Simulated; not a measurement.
The numbers below are computed, except where a source is named.
Polarisability of neutral fermium, [Rn] 5f12 7s2, at imaginary frequency. Level of theory: scalar-relativistic Kohn-Sham, LDA (Slater exchange, VWN5 correlation), spin-polarised, spherical densities, finite nucleus; open shells are filled with parallel spins first (spin-orbit coupling, left out, can overturn this in heavy ions); Fermi nuclear charge, rms radius 5.89 fm (estimated from 0.836 A^(1/3) + 0.57 fm) (a radial shooting solver on a logarithmic mesh with Libxc functionals). Response by self-consistent Sternheimer equations with the Hartree and adiabatic LDA kernel, the relativistic mass of each level held fixed and spin-orbit coupling left out.

w (hartree)  alpha1(iw) (bohr^3)
0.00266                    109.2
0.0143                     108.2
0.0360                     103.2
0.0697                     89.92
0.118                      68.76
0.186                      46.66
0.280                      29.66
0.413                      18.67
0.605                      12.00
0.892                      7.828
1.35                       4.989
2.12                       2.932
3.59                       1.478
6.94                      0.5628
17.5                      0.1243

Static values: alpha1 = 109.2 bohr^3 (16.19 angstrom^3; uncoupled 194.1). C6 = 1503, triple-dipole C9 = 115100 atomic units. One-pole (London) frequency 4 C6 / (3 alpha1^2) = 0.168 hartree, against 0.154 for minus the highest occupied eigenvalue. Recommended static value: 113 bohr^3 (Schwerdtfeger and Nagle, 2023 table).

Run time: the calculation behind this needed 2.4 s of wall time on one thread (processor not recorded).
